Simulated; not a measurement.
## C2H8NO2Sc: where a starting geometry ends

The starting geometry of this gas-phase triplet was optimised with GFN2-xTB.

```xyz
14

C    -0.0490   -1.8448    0.5017
C     1.2655    0.0851    0.9019
N     0.5915   -0.8080   -0.0225
O     0.4362    1.5654   -2.0330
O    -1.8377    0.9309    0.1632
Sc   -0.7275    0.2407   -1.2551
H    -1.7213   -0.4202   -2.5421
H    -0.3904   -2.6404   -0.1437
H    -0.0784   -1.9917    1.5777
H     1.3891    1.0735    0.4429
H     2.2607   -0.3178    1.1343
H     0.6976    0.1874    1.8390
H     0.7469    2.2369   -2.6396
H    -2.5413    1.4151    0.5950
```

Question: Where would you expect an optimisation with PBE0-D4/def2-SVP to take it?

Answer: A new bond forms, giving a structure given below by its coordinates. Distances that change by over a tenth: C1–Sc6 (2.81 → 3.14 Å), N3–Sc6 (2.09 → 2.35 Å), Sc6–H7 (1.76 → 2.66 Å). Contacts that close: N3–H7 (3.44 → 1.03 Å).

The energy falls by 2.41 eV over 56 steps:

```csv
step,E − E(last) (eV)
1,2.411
7,1.095
13,1.005
19,0.959
25,0.775
32,0.124
38,0.006
44,0.002
50,0.000
56,0.000
```

Final geometry (Å):

```xyz
14

C    -0.2798   -1.7567    0.6686
C     1.6361   -0.2592    0.3473
N     0.4054   -0.8629   -0.1706
O     0.2534    2.0762   -1.4789
O    -2.8111    0.9306   -0.3542
Sc   -1.0430    0.8290   -0.9336
H     0.5683   -1.2785   -1.0940
H    -1.0472   -2.3809    0.2082
H    -0.3516   -1.4909    1.7245
H     1.9558    0.5317   -0.3444
H     2.4310   -1.0110    0.4839
H     1.4264    0.2077    1.3198
H     0.5793    2.9345   -1.7461
H    -3.6812    1.2425   -0.1108
```

No frequencies were run, so the end isn't proven a minimum. Open shells are spin-unrestricted. The triplet needn't be the ground state. Run with an electronic-structure code, 12 min on 2 threads of Arm Neoverse V2, on a shared host.
